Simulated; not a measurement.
Reaction (substitution at a C–N bond): `C[N](C)[Hf]([F])([F])[F]` + `O[Si](O)(O)O` → `CO[Si](O)(O)O` + `C[NH][Hf]([F])([F])[F]`

Program: an electronic-structure code. Geometries: PBE0-D4/def2-TZVP. ΔE: electronic, gas phase. CCSD(T)/CBS adds triple-zeta CCSD(T) − MP2 to the extrapolated MP2 energy (def2 sets, frozen cores). This one scheme is used for every species. DFT in def2-TZVPP. Elements past krypton have def2 core potentials. For Hf outer-core shells are correlated without core-valence functions, which leaves a few kJ/mol of doubt a bond. Each species was taken in one conformer, which may not be the lowest.

`C[N](C)[Hf]([F])([F])[F]`:

Cartesian coordinates in Å:
```
C 1.350 -0.275 -0.687
N 0.143 0.078 0.027
C 0.229 1.366 0.678
Hf -1.511 -1.063 0.033
F -2.469 -0.679 1.642
F -0.956 -2.883 -0.154
F -2.592 -0.580 -1.474
H 1.257 -1.260 -1.154
H 2.215 -0.314 -0.012
H 1.575 0.451 -1.480
H 1.052 1.390 1.406
H 0.400 2.173 -0.047
H -0.693 1.596 1.221
```

`O[Si](O)(O)O`:

```xyz
9

O     0.189    1.169    1.122
Si    0.000    0.000    0.000
O    -1.271   -0.901    0.483
O     1.254   -1.029   -0.173
O    -0.172    0.761   -1.432
H     0.021    0.921    2.032
H    -1.343   -1.778    0.105
H     1.986   -0.726   -0.712
H    -0.663    1.583   -1.425
```

`CO[Si](O)(O)O`:

```xyz
12

C    -0.284    1.847    0.280
O    -0.546    0.705   -0.503
Si    0.069   -0.765   -0.183
O    -0.559   -1.676   -1.383
O     1.701   -0.780   -0.144
O    -0.312   -1.307    1.309
H    -0.815    2.691   -0.162
H     0.786    2.080    0.306
H    -0.632    1.715    1.310
H    -0.312   -2.602   -1.384
H     2.148   -0.504   -0.945
H    -1.246   -1.403    1.500
```

`C[NH][Hf]([F])([F])[F]`:

```xyz
10

C    -0.602    1.033   -0.957
N    -0.103   -0.294   -0.644
Hf    0.615   -0.901    1.133
F     2.085    0.228    1.604
F     1.118   -2.732    0.947
F    -0.745   -0.634    2.452
H    -1.654    1.016   -1.262
H    -0.021    1.515   -1.750
H    -0.537    1.681   -0.078
H    -0.155   -0.912   -1.444
```

```json
{"level": "BLYP-D4", "ΔE (kJ/mol)": "34.1"}
{"level": "SCS-MP2/def2-QZVPP", "ΔE (kJ/mol)": "41.1"}
```

(1) What does CCSD(T)/CBS give? (Estimate.)

Largest T1 diagnostic among the species: 0.015.

Results:

(1) Computed: +41.0 kJ/mol. The listed levels differ from it by -6.9, 0.1 kJ/mol.

Leaving LDA and LC-ωPBE aside and taking each functional with its dispersion term where it has one, the values, not all of them listed here, spread over 9.2 kJ/mol, from BLYP-D4 to PBE-QIDH. LDA lies +9.3 kJ/mol from PBE without D4. In def2-TZVPP, CCSD(T) changes the Hartree–Fock value by +16.0 kJ/mol (the triples alone add +2.2 kJ/mol) and MP2 changes it by +21.5 kJ/mol.

CCSD(T)/CBS has its own doubt, a few kJ/mol and more with outer-core shells, so smaller differences from it don't rank the levels.

Wall times of runs on species here (9 to 13 atoms): BLYP-D4/def2-TZVPP single point (4 runs), 2.2 to 3.3 s each on 2 to 4 threads, plus one NVIDIA H100 GPU for one of the runs; PBE0-D4/def2-TZVPP single point (4 runs), 3.4 to 5 s each on 2 to 4 threads, plus one NVIDIA H100 GPU for one of the runs; MP2/def2-QZVPP single point (3 runs), 5.5 to 27 s each on 2 to 4 threads, plus one NVIDIA H100 GPU for one of the runs; CCSD(T)/def2-QZVPP single point, 34 s on one NVIDIA H100 GPU, with 2 threads; CCSD(T)/def2-TZVPP single point (4 runs), 10 s to 9 min each on 2 to 4 threads, plus one NVIDIA H100 GPU for 2 of the runs; PBE0-D4/def2-TZVP vibrational analysis (4 runs), 2.5 to 4.1 min each on 2 to 4 threads, plus one NVIDIA H100 GPU for one of the runs. They ran on AMD EPYC 7R13 or Arm Neoverse V2 (where recorded). Some hosts and some GPUs were shared with other jobs. The program was a development build.
